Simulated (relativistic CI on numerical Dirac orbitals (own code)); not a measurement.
Method of calculation: Dirac-Coulomb-Breit CI, separate exchange-only KLI orbitals for each configuration, model QED (radiative potential, 1s self-energy scaled to tabulated hydrogen-like ionisation energies), unscaled Slater integrals (own radial code, finite nucleus).

Configurations in the expansion (outside the closed core [Ne]): 3s2, 3s 3p, 3p2, 3s 3d, 3d2, 3p 3d, 3p 4s, 3s 4s, 3d 4s, 3s 4p, 3s 4d, 3s 4f, 3s 5s, 3s 5p, 4s2, 3s 5d, 3s 5f, 3s 5g, 3s 6s, 3s 6p, 3s 6d. Levels of other configurations are missing.

At this charge energies of transitions that change n are usually good to better than 1 %, and those within a shell (Δn = 0) to a few per cent.

Outline of the computed level scheme of Mt XCVIII. Lowest level of each configuration: 3s2 1S_0 at 0.00 eV; 3s 3p 3P°_0 at 264.29 eV; 3p2 3P_0 at 625.58 eV; 3s 3d 3D_1 at 3231.78 eV; 3p 3d 3F°_2 at 3511.17 eV; 3d2 3F_2 at 6488.00 eV; 3s 4s 3S_1 at 8728.99 eV; 3s 4p 3P°_0 at 8864.38 eV; 3p 4s 3P°_0 at 9039.48 eV.

Some strong electric-dipole decays among the lowest 43 levels: 3s 4s 1S_0 → 3s 3p 1P°_1 (4.3e+14 s⁻¹); 3p 4s 3P°_0 → 3p2 3P_1 (4.1e+14 s⁻¹); 3s 4s 3S_1 → 3s 3p 3P°_2 (3.6e+14 s⁻¹); 3s 4p 3P°_1 → 3s2 1S_0 (3.1e+14 s⁻¹); 3p2 1S_0 → 3s 3p 1P°_1 (2.1e+14 s⁻¹); 3p 4s 3P°_1 → 3p2 1D_2 (2.1e+14 s⁻¹); 3s 3d 3D_2 → 3s 3p 3P°_1 (1.8e+14 s⁻¹); 3p 3d 3F°_3 → 3s 3d 3D_2 (1.8e+14 s⁻¹).

LS names give the leading component of a level, which can be under half, so a name can repeat, a term be missing and a line seem to break the LS rules.

Run time: the calculation behind this took 2.2 s of wall time on one thread (processor not recorded).
